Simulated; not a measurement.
Values are calculated unless marked as measured or tabulated.
All-electron atom: the lutetium ion Lu4+ in [Xe] 4f13. Code: a radial shooting solver on a logarithmic mesh with Libxc functionals. Model: Dirac Kohn-Sham, LDA (Slater exchange, Perdew-Wang correlation), spin-unpolarised, spherical densities, finite nucleus; open shells are shared between the two j in proportion to 2j + 1; Fermi nuclear charge, rms radius 5.37 fm.

X-ray form factor f0, the Fourier transform of the density (f0(0) = 67):

| sin(theta)/lambda (1/angstrom) | f0 (electrons) |
|---|---|
| 0.05 | 66.469 |
| 0.1 | 64.940 |
| 0.15 | 62.591 |
| 0.2 | 59.668 |
| 0.25 | 56.427 |
| 0.3 | 53.093 |
| 0.4 | 46.745 |
| 0.5 | 41.250 |
| 0.6 | 36.626 |
| 0.8 | 29.349 |
| 1 | 24.029 |
| 1.25 | 19.562 |
| 1.5 | 16.781 |
| 2 | 13.265 |

Cost: the run behind this took 0.14 s (wall time) on one thread of Arm Neoverse V2. The host was shared, so the time is rough.
